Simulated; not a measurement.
Reactions of C3H11BSi, SMILES `CBCC[SiH3]`.

Calculated with an electronic-structure code (gas phase, PBE0-D4/def2-TZVP geometries, no zero-point term in ΔE). CBS: MP2 limit from def2 TZ/QZ plus the TZ coupled-cluster correction, frozen cores. This one scheme is used for every species. Open shells (•) are unrestricted, without spin–orbit coupling. def2 core potentials past Kr. For Se, Sn outer-core shells are correlated without core-valence functions, which leaves a few kJ/mol of doubt a bond. Scalar relativity is left out up to krypton. One conformer a species, not always the lowest.

| reaction | MP2/CBS(def2) (kJ/mol) |
| --- | --- |
| `CBCC[SiH3]` + `[SiH3][SnH]([Cl])[Cl]` → `[SiH3][Sn]([SiH3])([Cl])[Cl]` + `CBCC` | -48 |
| `CBCC[SiH3]` + `OCO` → `CBOCO` + `CC[SiH3]` | -139 |
| `CBCC[SiH3]` → `CBCC` + `[SiH2]` | 249 |
| `CBCC[SiH3]` + `CB(O)F` → `CB(F)O[SiH3]` + `CBCC` | -93 |
| `CBCC[SiH3]` + H₂Se → `[SiH3]CC[SeH]` + `BC` | 43 |
| `CBCC[SiH3]` → `[CH2]BC`• + `[CH2][SiH3]`• | 370 |
| `CBCC[SiH3]` + H₂ → `BCC[SiH3]` + CH₄ | -13 |

(1) Give the CCSD(T)/CBS values in the same order. (An estimate is asked.)

Largest T1 diagnostic: 0.014, for `[SiH2]`.

## Answers

(1) The program gave: -47, -141, 228, -93, 46, 346, -16 kJ/mol.

Wall times of runs on species here (2 to 16 atoms): PBE0-D4/def2-TZVP relaxation (18 runs), 0.15 to 75 s each; PBE0-D4/def2-TZVP vibrational analysis (15 runs), 0.15 s to 5.4 min each. They ran on 2 to 4 threads of various AMD EPYC, Arm Neoverse and Intel Xeon processors (where recorded). Some hosts were shared, and the program was a development build.
